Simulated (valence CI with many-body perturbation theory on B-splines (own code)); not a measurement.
Values are calculated unless marked as measured or tabulated.
## Og96+: input, log and results

The program does CI of the valence electrons with many-body perturbation theory for a frozen closed Dirac-Fock core.

Command, and the settings that its task file holds:

```sh
python run_cv.py task.json out
```

```
atom Og  Z=118  mass_number=295  rms_radius_fm=6.1352
core [Ar] 3d1
valence 3d4
avg = 1
basis = S
breit = 1
cap = 10000
capref = 1200
cscale = 1
de = 0.0
dress = 0
eps = 2e-08
extrap = 1
h = 0.27
hh = 1
l2 = 3
lcore = 6
maxit = 60
n2 = 5
natural = 1
nlev = 21
nno = [3, 3, 3, 3, 1]
nroot = 26
nsp = [3, 3, 2, 2, 0]
pt2 = 1
qed = 1
rpa = 1
s1 = 1
s2 = 1
s3 = 1
screen = 1
tol = 2e-05
whole = 1
```

Task: What became of the run, and why?

Result: It gave no result: the perturbation theory needs a core of closed shells. The program said: "the core must hold closed shells only".
